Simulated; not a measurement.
`[SiH3][NH][SnH2][SiH3]` + `C=CCN` → `[SiH3][NH][SnH3]` + `C=CCN[SiH3]`  (formal exchange of groups at the Sn–Si bond)

Computed with an electronic-structure code on PBE0-D4/def2-TZVP structures; ΔE is electronic, products minus reactants. CCSD(T)/CBS adds triple-zeta CCSD(T) − MP2 to the extrapolated MP2 energy (def2 sets, frozen cores). Functionals use def2-TZVPP. Elements past krypton have def2 core potentials. For Sn outer-core shells are correlated without core-valence functions, which leaves a few kJ/mol of doubt a bond. One conformer a species, not always the lowest.

`[SiH3][NH][SnH2][SiH3]`:

```xyz
13

Si   -1.851   -0.680    0.704
N    -1.396    0.381   -0.558
Sn    0.461    1.102   -0.963
Si    2.156   -0.372    0.266
H    -2.620   -0.029    1.805
H    -2.680   -1.821    0.220
H    -0.590   -1.218    1.289
H    -2.134    0.791   -1.112
H     0.522    2.744   -0.471
H     0.625    1.057   -2.667
H     1.936   -1.801   -0.074
H     2.049   -0.183    1.735
H     3.520    0.027   -0.173
```

`C=CCN`:

Cartesian coordinates in Å:
```
C 1.395 -0.133 -1.225
C 0.172 -0.272 -0.736
C -0.383 0.501 0.414
N -0.868 -0.397 1.458
H 1.735 -0.710 -2.078
H 2.101 0.566 -0.789
H -0.507 -0.989 -1.197
H -1.163 1.179 0.029
H 0.404 1.131 0.838
H -1.301 0.134 2.203
H -1.584 -1.010 1.085
```

`[SiH3][NH][SnH3]`:

Z-matrix (Å, degrees):
```
Si
N 1 1.713
H 1 1.489 2 106.5
H 1 1.491 2 112.5 3 119.4
H 1 1.492 2 113.9 3 -119.0
Sn 2 2.025 1 126.8 3 11.2
H 2 1.009 1 118.2 3 -177.9
H 6 1.704 2 107.5 1 -52.1
H 6 1.705 2 105.7 1 -172.3
H 6 1.709 2 109.8 1 67.9
```

`C=CCN[SiH3]`:

Z-matrix (Å, degrees):
```
C
C 1 1.496
N 1 1.451 2 113.2
H 1 1.097 2 109.4 3 123.7
H 1 1.097 2 109.5 3 -120.3
C 2 1.325 1 124.2 3 -121.1
H 2 1.088 1 115.8 3 57.2
Si 3 1.717 1 123.8 2 -95.9
H 3 1.008 1 112.9 2 58.3
H 6 1.086 2 121.2 1 -1.1
H 6 1.084 2 121.9 1 179.2
H 8 1.495 3 115.4 1 65.3
H 8 1.485 3 107.4 1 -174.3
H 8 1.488 3 108.5 1 -54.2
```

Q: Is it downhill or uphill in electronic energy at CCSD(T)/CBS, and by how much? (An estimate is asked.)

A: the program gave: Downhill: ΔE = -18.6 kJ/mol.

Q: What do these levels give: PBE-D4, ωB97X-V, PBE, MP2/def2-QZVPP, SCS-MP2/def2-QZVPP, CCSD/CBS(def2)? (An estimate is asked.)

A: the program gave: PBE-D4 -9.0, ωB97X-V -23.8, PBE -9.7, MP2/def2-QZVPP -24.2, SCS-MP2/def2-QZVPP -27.9, CCSD/CBS(def2) -20.3 kJ/mol.

Largest T1 diagnostic among the species: 0.013.

From PBE to PBE0 (25 % exact exchange), in def2-TZVPP and without D4, ΔE moves by −4.0 kJ/mol. In def2-TZVPP, CCSD(T) changes the Hartree–Fock value by +15.2 kJ/mol (the triples alone add +1.7 kJ/mol) and MP2 changes it by +12.1 kJ/mol.

Wall times of runs on species here (10 to 14 atoms): PBE-D4/def2-TZVPP single point (4 runs), 2 to 3.9 s each; PBE0-D4/def2-TZVPP single point (4 runs), 1.9 to 4.9 s each; wB97X-V/def2-TZVPP single point (4 runs), 5.5 to 14 s each; PBE0-D4/def2-TZVP relaxation (4 runs), 14 s to 4.9 min each; PBE0-D4/def2-TZVP vibrational analysis (3 runs), 86 s to 4.2 min each; CCSD(T)/def2-TZVPP single point (4 runs), 61 s to 5.4 min each. They ran on 2 to 4 threads of Arm Neoverse V1 or Arm Neoverse V2 (where recorded). Some hosts were shared with other jobs. The program was a development build.
